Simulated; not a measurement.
`C[SiH](O)O[SiH3]` + `BBr` → `C[Si](O)(Br)O[SiH3]` + BH₃  (redistribution)

Computed with an electronic-structure code on PBE0-D4/def2-TZVP structures; ΔE is electronic, products minus reactants. CCSD(T)/CBS adds triple-zeta CCSD(T) − MP2 to the extrapolated MP2 energy (def2 sets, frozen cores). This one scheme is used for every species. DFT in def2-TZVPP. For Br outer-core shells are correlated without core-valence functions, which leaves a few kJ/mol of doubt a bond. Scalar relativity is left out up to krypton. Each species was taken in one conformer, which may not be the lowest.

```csv
species,PBE energy (Eh)
`C[SiH](O)O[SiH3]`,-772.07437
`BBr`,-2599.78591
`C[Si](O)(Br)O[SiH3]`,-3345.31009
BH₃,-26.55289
```

(1) Work out ΔE.

Largest T1 diagnostic among the species: 0.011.

Results:

(1) ΔE = (-3345.31009) + (-26.55289) − (-772.07437) − (-2599.78591) = -0.00270 Eh = -7.1 kJ/mol. CCSD(T)/CBS gives -20.7 kJ/mol.

In def2-TZVPP, CCSD(T) changes the Hartree–Fock value by +7.7 kJ/mol (the triples alone add +0.9 kJ/mol) and MP2 changes it by +3.3 kJ/mol. The D4 term adds −10.0 kJ/mol with B3LYP and −5.5 kJ/mol with PBE0; it sums over pairs of atoms, weighted by their polarisabilities, and B3LYP, whose exchange is more repulsive, gets the larger term. From PBE to PBE0 (25 % exact exchange), in def2-TZVPP and without D4, ΔE moves by −6.4 kJ/mol.

B3LYP here is the variant with VWN-RPA as its local correlation; programs differ in this.

Wall times of runs on species here (4 to 13 atoms): PBE0-D4/def2-TZVPP single point (4 runs), 0.45 to 14 s each on 2 threads, plus one NVIDIA H100 GPU for 2 of the runs; PBE0-D4/def2-TZVP relaxation (4 runs), 2 to 71 s each on 2 threads, plus one NVIDIA H100 GPU for 2 of the runs. The processor was AMD EPYC 7R13 (where recorded). Some hosts and some GPUs were shared, and the program was a development build.
